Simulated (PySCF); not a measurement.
Fill in the blanks.

Compound: C5H4F3NO.
SMILES: `CNC(=O)C#CC(F)(F)F`

Conformer (atom-mapped SMILES and torsion angles): `[CH3:1][NH:2][C:3](=[O:4])[C:5]#[C:6][C:7]([F:8])([F:9])[F:10]`: C1–N2–C3–O4 0°.

```csv
property,level,value
point group of the GFN2-xTB geometry,GFN2-xTB,?
"rotational constants A, B, C of the GFN2-xTB geometry",GFN2-xTB,"3.382, 0.500, 0.473 GHz"
dipole moment,PBE0/def2-SVPD,?
HOMO energy,PBE0/def2-SVPD,-8.22 eV
LUMO energy,PBE0/def2-SVPD,-1.74 eV
lowest singlet excitation,TDDFT PBE0/def2-SVPD,"4.82 eV (257 nm, f = 0.000)"
strongest line among the 6 lowest singlet transitions,TDDFT PBE0/def2-SVPD,?
lowest triplet excitation (Tamm–Dancoff),TDA PBE0/def2-SVPD,4.27 eV
static isotropic polarisability,PBE0/def2-SVPD,76.2 au
electronic spatial extent ⟨r²⟩ about the centre of nuclear charge,PBE0/def2-SVPD,2197 bohr²
13C chemical shifts (computed TMS as zero) by class,GIAO PBE0/pcSseg-1,?
1H chemical shifts (computed TMS as zero) by class,GIAO PBE0/pcSseg-1,"5.03 (1 H), 3.19 (3 H) ppm"
"isotropic shieldings of nuclei other than C and H, by class",GIAO PBE0/pcSseg-1,"135 (1 N), -85 (1 O), 234 (3 F) ppm"
```

Electronic properties: PySCF, gas phase, density fitting. One conformer (not necessarily the lowest) at the GFN2-xTB geometry, without solvent or vibrations. NMR classes are plain means over equivalent atoms (diastereotopic ones count apart unless rotation or inversion swaps them), as if these changed places fast; in this geometry the members of some classes differ.

Problem. The dipole moment?

Solution. 4.55 D.

Problem. Give the 13C chemical shifts (computed TMS as zero) by class.

Solution. 151.4 (1 C), 123.8 (1 C), 87.0 (1 C), 75.7 (1 C), 26.3 (1 C) ppm.

Problem. What is the point group of the GFN2-xTB geometry?

Solution. C1.

Problem. What is the strongest line among the 6 lowest singlet transitions?

Solution. S2 at 5.75 eV (216 nm, f = 0.147).

A dipole of 4.55 D is allowed in C1, and pure rotational transitions are dipole-allowed. The principal polarisabilities are 52.0, 67.3 and 109.4 au; their mean is the isotropic value. The rotational constants make it an asymmetric top with κ = (2B − A − C)/(A − C) = -0.98, nearer the prolate limit (−1). The dipole equals about 15.2 × 10⁻³⁰ C·m (1 D = 3.33564 × 10⁻³⁰ C·m). With B = h/(8π²I), that is 505.379 GHz u Å² over I, the principal moments of inertia are 149.4, 1011.0 and 1068.9 u Å² (most abundant isotopes); the inertial defect Ic − Ia − Ib is -91.5 u Å² (zero for a rigid planar frame, negative otherwise).

Wall-clock times with 14 atoms in the input: PBE0/pcSseg-1 NMR shielding, 27 s; TDDFT PBE0/def2-SVPD, 49 s. They ran on one thread of Arm Neoverse V1. This isn't a like-for-like benchmark. The hosts were shared, so the times are rough.
